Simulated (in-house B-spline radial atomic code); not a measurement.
## RPA and G0W0 on BHandHLYP: Mc IV (Mc3+)

Configuration [Rn] 5f14 6d10 7s2, mean-field start BHandHLYP. Computed with an all-electron radial atomic-structure program (B-spline basis): all electrons, scalar-relativistic (spin-free one-electron X2C), finite nucleus, each spin shell either full or empty, empty states to l = 9 with an (l + 1/2)⁻⁴ tail; G0W0 by contour deformation at full frequency.

The configuration is carried over from the isoelectronic series.

Without the two-electron picture change, the correlation of inner shells comes somewhat too large for so heavy an element.

Command:
```bash
python run_gw.py task.json out
```
Settings (radii: box in bohr, nucleus in fm):
```
Z                        115
electrons                112
configuration            [Rn] 5f14 6d10 7s2
hamiltonian              x2c
method                   bhandhlyp
lmax                     9
rms_radius               6.10357
spin_polarised           False
box_radius               14.14
intervals                67
ion_configuration        [Rn] 5f14 6d10 7s1
```

Cost of the run: 37 s on 1 thread of Arm Neoverse N1, on a shared host.

Energies (hartree):

```json
{"term": "mean-field total", "value": "-50562.50563"}
{"term": "Hartree-Fock functional on these orbitals", "value": "-50548.60108"}
{"term": "direct second order", "value": "-12.199"}
{"term": "second-order exchange", "value": "2.9233"}
{"term": "SOSEX correction", "value": "2.7859"}
```

Question: What is the RPA correlation energy, and what remains with SOSEX?

Answer: RPA gives -10.866 hartree (-2.64 eV per electron); RPA + SOSEX gives -8.0805, and the second-order doubles -9.2757 hartree (no singles). RPA lacks exchange-type terms and so overcorrelates at short range.

Quasi-particle levels (eV):

```csv
level,occupied,mean field,Σx - vxc,Σc,QP weight,G0W0
7s,yes,-45.36,-1.58,?,?,?
6d,yes,-51.30,-3.20,-0.51,0.952,-55.02
7p,no,-24.255,2.89,-1.19,0.975,-22.549
```

G0W0 = mean field + (Σx - vxc) + Σc, with Σc (partial-wave tail included) taken at the quasi-particle energy. Only the outer levels were computed. Levels of low weight are left out.

Question: Where does G0W0 put 7s?

Answer: At -48.84 eV, with Σc = -1.90 eV and a quasi-particle weight of 0.965.

Question: What does it cost to remove one electron (to [Rn] 5f14 6d10 7s1) by differences of total energies, each species on its own start (correlation terms add to the Hartree-Fock functional)?

Answer: BHandHLYP 47.82 eV, Hartree-Fock functional 46.36 eV, + RPA 48.60 eV, + RPA + SOSEX 48.16 eV, + second order 49.57 eV.
